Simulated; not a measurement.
Reactions of F₃HHfSe, SMILES `[F][Hf]([F])([F])[SeH]`.

Computed with an electronic-structure code on PBE0-D4/def2-TZVP structures; ΔE is electronic, products minus reactants. CCSD(T)/CBS adds triple-zeta CCSD(T) − MP2 to the extrapolated MP2 energy (def2 sets, frozen cores). This one scheme is used for every species. DFT in def2-TZVPP. def2 core potentials past Kr. For Hf, I, Se outer-core shells are correlated without core-valence functions, which leaves a few kJ/mol of doubt a bond. Scalar relativity is left out up to krypton. One conformer a species, not always the lowest.

```
                                                              reaction  B97M-V (kJ/mol)  HF/CBS(def2) (kJ/mol)  ωB97M-V (kJ/mol)  PBE-D4 (kJ/mol)
`[F][Hf]([F])([F])[SeH]` + `CCNC` → `CC[N](C)[Hf]([F])([F])[F]` + H₂Se               30                     47                29               29
       `[F][Hf]([F])([F])[SeH]` + HCl → `[F][Hf]([F])([F])[Cl]` + H₂Se              -72                    -74               -65              -60
      `[F][Hf]([F])([F])[SeH]` + NH₃ → `[NH2][Hf]([F])([F])[F]` + H₂Se               32                     30                29               33
         `[F][Hf]([F])([F])[SeH]` + HI → `[F][Hf]([F])([F])[I]` + H₂Se              -50                    -59               -50              -47
    `[F][Hf]([F])([F])[SeH]` + `C#C` → `C#[C][Hf]([F])([F])[F]` + H₂Se               55                     61                63               63
```

**Question.** Give the CCSD(T)/CBS values in the same order. (Best estimate.)

**Answer.** Computed: 28, -61, 34, -50, 65 kJ/mol.

Largest T1 diagnostic: 0.016, for `C#[C][Hf]([F])([F])[F]`.

Wall times of runs on species here (2 to 16 atoms): PBE-D4/def2-TZVPP single point (12 runs), 0.25 to 3 s each on 2 to 4 threads, plus one NVIDIA H100 GPU for one of the runs; PBE0-D4/def2-TZVP vibrational analysis (12 runs), 1.5 s to 3.3 min each on 2 to 4 threads, plus one NVIDIA H100 GPU for one of the runs. They ran on various AMD EPYC and Arm Neoverse processors (where recorded). Some hosts and some GPUs were shared with other jobs. The program was a development build.
